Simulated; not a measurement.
Reaction (ligand exchange at the Si–N bond): `CC(C)(C)N[Si](Cl)(Cl)Cl` + CH₃NH₂ → `CN[Si](Cl)(Cl)Cl` + `CC(C)(C)N`

Isolated molecules relaxed with PBE0-D4/def2-TZVP; ΔE leaves out vibrations. CCSD(T)/CBS is the MP2 limit (def2-TZVPP, def2-QZVPP) plus CCSD(T) − MP2 in def2-TZVPP, frozen cores. DFT in def2-TZVPP. B3LYP here is the variant with VWN-RPA as its local correlation; programs differ in this. HSE06 is defined as in plane-wave codes. Each species was taken in one conformer, which may not be the lowest.

`CC(C)(C)N[Si](Cl)(Cl)Cl`:

Z-matrix (Å, degrees):
```
C
C 1 1.522
H 1 1.093 2 111.6
H 1 1.091 2 111.1 3 -121.3
H 1 1.092 2 109.6 3 118.9
C 2 1.527 1 109.9 3 -59.7
C 2 1.524 1 109.6 3 179.3
N 2 1.469 1 109.9 3 61.2
H 6 1.093 2 110.9 1 -60.7
H 6 1.093 2 110.6 1 179.4
H 6 1.092 2 110.6 1 59.7
H 7 1.092 2 110.6 1 61.3
H 7 1.094 2 110.8 1 -179.3
H 7 1.092 2 110.6 1 -59.2
Si 8 1.680 2 131.5 1 -29.2
H 8 1.010 2 112.9 1 166.4
Cl 15 2.046 8 114.2 2 -49.9
Cl 15 2.039 8 114.1 2 71.6
Cl 15 2.038 8 106.0 2 -169.4
```

CH₃NH₂:

Z-matrix (Å, degrees):
```
C
N 1 1.453
H 1 1.092 2 109.4
H 1 1.100 2 115.4 3 -121.6
H 1 1.092 2 109.4 3 116.8
H 2 1.012 1 110.6 3 62.6
H 2 1.012 1 110.6 3 -179.3
```

`CN[Si](Cl)(Cl)Cl`:

```xyz
10

C     0.687   -0.674    1.094
N    -0.399    0.090    0.512
Si   -0.516    0.530   -1.105
Cl    0.993    1.746   -1.753
Cl   -2.280    1.511   -1.345
Cl   -0.445   -1.119   -2.297
H     0.314   -1.333    1.881
H     1.475   -0.038    1.511
H     1.140   -1.309    0.329
H    -0.968    0.596    1.172
```

`CC(C)(C)N`:

Cartesian coordinates in Å:
```
C 0.604 -0.851 -1.093
C -0.124 -0.036 -0.032
C -0.221 1.419 -0.470
C 0.631 -0.127 1.296
N -1.488 -0.558 0.064
H 0.073 -0.791 -2.046
H 0.661 -1.904 -0.802
H 1.624 -0.488 -1.234
H -0.761 2.013 0.274
H -0.757 1.494 -1.418
H 0.772 1.859 -0.590
H 0.114 0.444 2.073
H 1.648 0.266 1.212
H 0.699 -1.167 1.630
H -2.006 -0.047 0.771
H -1.468 -1.527 0.364
```

```
             level  ΔE (kJ/mol)  difference from CCSD(T)/CBS
       LDA (SPW92)         -3.0                         -1.0
            PBE-D4         -1.4                          0.6
           BLYP-D4          0.6                          2.6
         r2SCAN-D4         -3.3                         -1.3
            B97M-V         -2.3                         -0.3
           PBE0-D4         -1.1                          0.9
          B3LYP-D4          0.1                          2.1
        r2SCANh-D4         -3.0                         -1.0
        r2SCAN0-D4         -2.8                         -0.8
          HSE06-D4         -1.4                          0.6
          BHLYP-D4         -0.1                          1.9
      CAM-B3LYP-D4         -1.6                          0.4
           ωB97X-V         -1.7                          0.3
           ωB97M-V         -1.1                          0.9
            B2PLYP         -7.4                         -5.4
          PBE-QIDH         -4.3                         -2.3
               PBE         -9.3                         -7.3
            revPBE        -13.1                        -11.1
              BLYP        -13.6                        -11.6
              PBE0         -8.7                         -6.7
             B3LYP        -11.9                         -9.9
           r2SCANh         -6.6                         -4.6
           r2SCAN0         -6.6                         -4.6
             BHLYP        -10.7                         -8.7
         CAM-B3LYP         -9.9                         -7.9
           LC-ωPBE         -7.5                         -5.5
RPA@PBE/def2-TZVPP         -0.8                          1.2
       HF/def2-SVP         -9.0                         -7.0
      MP2/def2-SVP          2.3                          4.3
  CCSD(T)/def2-SVP          1.7                          3.7
     HF/def2-TZVPP        -13.7                        -11.7
    MP2/def2-TZVPP          0.0                          2.0
SCS-MP2/def2-TZVPP         -2.4                         -0.4
   CCSD/def2-TZVPP         -3.6                         -1.6
CCSD(T)/def2-TZVPP         -1.5                          0.5
     HF/def2-QZVPP        -14.1                        -12.1
SCS-MP2/def2-QZVPP         -3.0                         -1.0
      HF/CBS(def2)        -14.2                        -12.2
     MP2/CBS(def2)         -0.5                          1.5
    CCSD/CBS(def2)         -4.1                         -2.1
       CCSD(T)/CBS         -2.0                            0
```

Largest T1 diagnostic among the species: 0.009.

In def2-TZVPP, CCSD(T) changes the Hartree–Fock value by +12.2 kJ/mol (the triples alone add +2.1 kJ/mol) and MP2 changes it by +13.7 kJ/mol. Leaving LDA and LC-ωPBE aside and taking each functional with its dispersion term where it has one, the values spread over 8.0 kJ/mol, from B2PLYP to BLYP-D4. LDA lies +6.4 kJ/mol from PBE without D4.

CCSD(T)/CBS has its own doubt, a few kJ/mol and more with outer-core shells, so smaller differences from it don't rank the levels.

Wall times of runs on species here (7 to 19 atoms): BLYP-D4/def2-TZVPP single point (4 runs), 0.9 to 7 s each on 2 to 8 threads, plus one NVIDIA H100 GPU for one of the runs; r2SCAN-D4/def2-TZVPP single point (4 runs), 2.1 to 14 s each on 2 to 8 threads, plus one NVIDIA H100 GPU for one of the runs; r2SCANh-D4/def2-TZVPP single point (4 runs), 1.9 to 12 s each on 2 to 8 threads, plus one NVIDIA H100 GPU for one of the runs; B3LYP-D4/def2-TZVPP single point (4 runs), 1.5 to 12 s each on 2 to 8 threads, plus one NVIDIA H100 GPU for one of the runs; wB97M-V/def2-TZVPP single point (4 runs), 4.1 to 19 s each on 2 to 8 threads, plus one NVIDIA H100 GPU for one of the runs; PBE0-D4/def2-TZVP vibrational analysis (3 runs), 25 s to 5.1 min each on 2 to 8 threads. They ran on AMD EPYC 7R13 or Arm Neoverse V2 (where recorded). Some hosts and some GPUs were shared, so the times are rough. The program was a development build.
